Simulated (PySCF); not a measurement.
**[Hf(CO3)]2+ at several levels of theory**

Computed with PySCF 2.14.0 (density fitting, no spin-orbit coupling) at the geometry relaxed with PBE0:

```xyz
5
[Hf(CO3)]2+ (singlet)
Hf   -0.0280    0.0000   -0.7091
O     0.5872    0.0000    1.3046
O    -1.6999    0.0000   -0.5085
C     0.6463    0.0000    2.5091
O     0.7203    0.0000    3.6319
```

| level | basis | state | HOMO (eV) | gap (eV) | charge on Hf1 (e) | dipole about the centre of mass (D) | largest force component (eV/Å) |
| --- | --- | --- | --- | --- | --- | --- | --- |
| PBE0 | Hf def2-SVP with ECP60, O def2-SVP, C def2-SVP | singlet | -20.95 | 6.26 | 1.74 | 4.71 | 0.03 |
| r2SCAN | the same | singlet | -19.69 | 4.57 | 1.74 | 4.59 | 0.83 |
| PBE0 | Hf def2-TZVP with ECP60, O def2-TZVP, C def2-TZVP | singlet | -20.84 | 6.21 | 1.95 | 4.80 | 0.46 |

Charges are Mulliken's, which hang on the basis. The relaxation used the grid (50, 194), these runs (75, 302) or, all-electron (x2c bases, spin-free X2C Hamiltonian), (99, 590).

Task: What does M06-L with Hf def2-SVP with ECP60, O def2-SVP, C def2-SVP give here?

Result: state singlet, HOMO (eV) -19.67, gap (eV) 4.83, charge on Hf1 (e) 1.81, dipole about the centre of mass (D) 4.61, largest force component (eV/Å) 0.72. Time: 3.5 s on 2 threads of Intel(R) Xeon(R) 6975P-C (Granite Rapids) (shared host), from an already converged density.

In the first row's basis the gap widens with exact exchange: 4.6 to 4.8 eV for r2SCAN, M06-L (none); 6.3 eV for PBE0 (a fixed share).

On relaxing from the template, bonds within or between ligands changed, so the formula names the start rather than the bonding at the end.
